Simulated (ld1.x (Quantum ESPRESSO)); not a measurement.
## radium: TM pseudisation with PBEsol, fully relativistic reference atom.

- Element: radium
- Generator: ld1.x (Quantum ESPRESSO) 7.5
- Type: norm-conserving Troullier–Martins (Kleinman–Bylander form)
- Functional: PBEsol
- Relativity: fully relativistic
- Frozen core: [Xe] 4f14 5d10 6s2
- Valence charge: 8
- Reference configuration: 6p6 6d0 7s2 7p0
- Partial waves: 6p (bound): rc 2.75 bohr; 6d (bound, empty): rc 4.20 bohr; 7s (bound): rc 4.20 bohr
- Local potential: the s channel
- Core correction: a·sin(br)/r model core inside 2.40 bohr

Open shells are filled in proportion to 2j + 1 (rel_dist='average').

All-electron outer shells of the reference configuration (PBEsol, scalar-relativistic, ld1.x):

| shell | level (eV) | outermost node (bohr) | outermost maximum (bohr) |
| --- | --- | --- | --- |
| 5d | -69.18 | 0.46 | 0.88 |
| 6s | -35.03 | 0.86 | 1.51 |
| 6p | -16.60 | 0.98 | 1.84 |
| 7s | -3.31 | 2.00 | 4.10 |
| 6d | -1.33 | 1.22 | 3.03 |
| 7p | -0.99 | 2.56 | 5.67 |

Calculated quality:

```json
{
  "Cutoffs needed": "15 Ry and 25 Ry (the cutoffs (Ry, on a coarse ladder) from which the occupation-weighted sum of valence levels, in a spherical-Bessel basis at the reference potential, stays within 10 and 1 mRy of its value at 400 Ry)",
  "Ghost test": "no extra level below or beside the all-electron valence levels (p1/2, p3/2, d3/2, d5/2, s, f tested) (spherical-Bessel basis up to 400 Ry, 20 bohr box)",
  "Largest excitation error": "-528 meV (all-electron minus pseudo) for 6p6 6d0 7s0 7p2, out of 7 test configurations"
}
```

Generation and tests took about 2.5 s on one core of a shared server CPU.
